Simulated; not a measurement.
Geometry optimisation, DFT PBE, scalar-relativistic, plane waves, PAW.

The input (input.yaml):

```yaml
crystal:
  lattice:
    - [7.67918, 0.0, 0.0]
    - [3.83959, 6.650365, 0.0]
    - [0.0, 0.0, 20.128765]
  atoms:
    - { symbol: H, position: [0.1666667, 0.1666667, 0.0496801] }
    - { symbol: H, position: [0.6666667, 0.1666667, 0.0496801] }
    - { symbol: H, position: [0.1666667, 0.6666667, 0.0496801] }
    - { symbol: H, position: [0.6666667, 0.6666667, 0.0496801] }
    - { symbol: Si, position: [0.1666667, 0.1666667, 0.1242004] }
    - { symbol: Si, position: [0.6666667, 0.1666667, 0.1242004] }
    - { symbol: Si, position: [0.1666667, 0.6666667, 0.1242004] }
    - { symbol: Si, position: [0.6666667, 0.6666667, 0.1242004] }
    - { symbol: Si, position: [-0.1666667, 0.3333333, 0.1631373] }
    - { symbol: Si, position: [0.3333333, 0.3333333, 0.1631373] }
    - { symbol: Si, position: [-0.1666667, 0.8333333, 0.1631373] }
    - { symbol: Si, position: [0.3333333, 0.8333333, 0.1631373] }
    - { symbol: Si, position: [-0.1666667, 0.3333333, 0.2799482] }
    - { symbol: Si, position: [0.3333333, 0.3333333, 0.2799482] }
    - { symbol: Si, position: [-0.1666667, 0.8333333, 0.2799482] }
    - { symbol: Si, position: [0.3333333, 0.8333333, 0.2799482] }
    - { symbol: Si, position: [0.0, 0.0, 0.3188852] }
    - { symbol: Si, position: [0.5, 0.0, 0.3188852] }
    - { symbol: Si, position: [0.0, 0.5, 0.3188852] }
    - { symbol: Si, position: [0.5, 0.5, 0.3188852] }
    - { symbol: F, position: [0.5, 0.0, 0.4038382] }
    - { symbol: F, position: [0.0, 0.5, 0.4038382] }
    - { symbol: F, position: [0.5, 0.5, 0.4038382] }
    - { symbol: P, position: [0.0083075, 0.8267116, 0.4093031] }
basis:
  ecutwfc: 420.0
kpoints:
  mp_grid: { grid: [2, 2, 1] }
hamiltonian:
  xc: pbe
  pseudopotentials: { kind: paw, paw: { folder: soft_1 } }
scf:
  occupations: { method: gaussian, width: 0.05 }
  lower_state_search: "off"
relax:
  f_tol: 0.03
  max_steps: 60
  adjacent_minimum: "off"
  constraints: [{ sites: [0, 1, 2, 3, 4, 5, 6, 7] }]
output:
  write_density: true
  write_potential: true
  elf: true
  volumetric_format: npy
```

Command:

```bash
$ dft run input.yaml --threads 2 --pin off --max-ram 5120MiB --backend cpu --events-out ev --progress --plain --runs-dir out
```

Task: Where does it end, and by what steps?

Result: The forces met the threshold. Limits of this set-up: thin slab, slab without dipole correction, open-shell adsorbate without spin. After 8 steps the energy has fallen by 1.168 eV; P24 moved furthest, 0.65 Å. Joined: Si15–P24 (2.92 → 2.30 Å).

```csv
step,energy less start (eV),largest force component (eV/Å),accepted
0,0.0000,1.918,yes
1,-0.4464,1.487,yes
2,-0.8329,1.424,yes
3,-1.0525,0.960,yes
4,-1.1406,0.469,yes
5,-1.1596,0.316,yes
6,-1.1664,0.058,yes
7,-1.1585,0.116,no
8,-1.1680,0.009,yes
```

```xyz
24
Lattice="7.6792 0.0000 0.0000 3.8396 6.6504 0.0000 0.0000 0.0000 20.1288" Properties=species:S:1:pos:R:3
H 1.920 1.108 1.000
H 5.759 1.108 1.000
H 3.840 4.434 1.000
H 7.679 4.434 1.000
Si 1.920 1.108 2.500
Si 5.759 1.108 2.500
Si 3.840 4.434 2.500
Si 7.679 4.434 2.500
Si -0.015 2.220 3.236
Si 3.835 2.223 3.264
Si 1.932 5.540 3.341
Si 5.767 5.538 3.202
Si -0.168 2.226 5.572
Si 3.717 2.329 5.620
Si 1.661 5.540 5.760
Si 5.703 5.565 5.521
Si 0.015 0.027 6.312
Si 3.648 0.134 6.378
Si 1.740 3.279 6.427
Si 5.642 3.393 6.392
F 3.482 0.125 7.995
F 1.552 2.925 8.009
F 5.749 3.398 8.011
P 2.797 5.545 7.763
```

Whether the end is a true minimum wasn't checked by a vibrational analysis.

The run took 82 s on 2 threads of Arm Neoverse V2 (shared host), peak memory 1.3 GiB.
